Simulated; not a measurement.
Values are calculated unless marked as measured or tabulated.
Fm24+, 76 electrons, occupied as [Xe] 4f14 5d8 (the NIST ground configuration).

Level of theory: scalar-relativistic Kohn-Sham, PBE, spin-unpolarised, spherical densities, point nucleus (a radial shooting solver on a logarithmic mesh with Libxc functionals).

Energy parts (hartree):
| part | energy |
|---|---|
| total | -34525.6341 |
| kinetic | 42481.2327 |
| electron-nucleus | -87423.6941 |
| Hartree | 10943.2246 |
| exchange-correlation | -526.3973 |

Orbitals (lengths in bohr, moments of r in powers of bohr; <r^-3> diverges for s and p1/2):
orbital  occ.  eigenvalue (hartree)      <r>      <r^2>  <r^-3>       <r^4>
1s          2             -5277.068  0.01196  0.0002038       -   1.227e-07
2s          2             -1037.489  0.05020   0.003013       -  0.00001610
2p          6             -835.9121  0.04811   0.002845   68430  0.00001625
3s          2             -285.0350   0.1299    0.01935       -   0.0005661
3p          6             -230.1964   0.1363    0.02159   17180   0.0007291
3d         10             -189.1734   0.1246    0.01812    1752   0.0005700
4s          2             -91.73411   0.2782    0.08733       -     0.01086
4p          6             -73.83966   0.3035     0.1045    4761     0.01580
4d         10             -58.16827   0.3129     0.1124   451.4     0.01917
4f         14             -42.40011   0.3011     0.1050   105.0     0.01877
5s          2             -36.70536   0.5505     0.3378       -      0.1562
5p          6             -30.62931   0.6121     0.4185    1373      0.2410
5d          8             -24.79605   0.6718     0.5072   122.0      0.3604

The highest occupied level is 5d at -674.73 eV. Summed over all electrons, <r^2> = 11.01 bohr^2, which gives a Langevin (diamagnetic) susceptibility term of -8.72 x 10^-6 cm^3/mol. The density falls to 0.001 e/bohr^3 at r = 1.60 bohr. For comparison, the ionisation energy in NIST's Atomic Spectra Database is 680 eV (theoretical). In exact Kohn-Sham theory the highest level is minus the ionisation energy, but local and semilocal functionals leave it too shallow, through self-interaction and a potential that decays too fast; potentials with the right tail come closer.

Beside tabulated values, note that spin-unpolarised runs miss the spin-polarisation part of the exchange energy of open shells, and scalar-relativistic runs lack spin-orbit coupling.

Timing: the calculation behind this needed 0.15 s of wall time on one thread (processor not recorded).
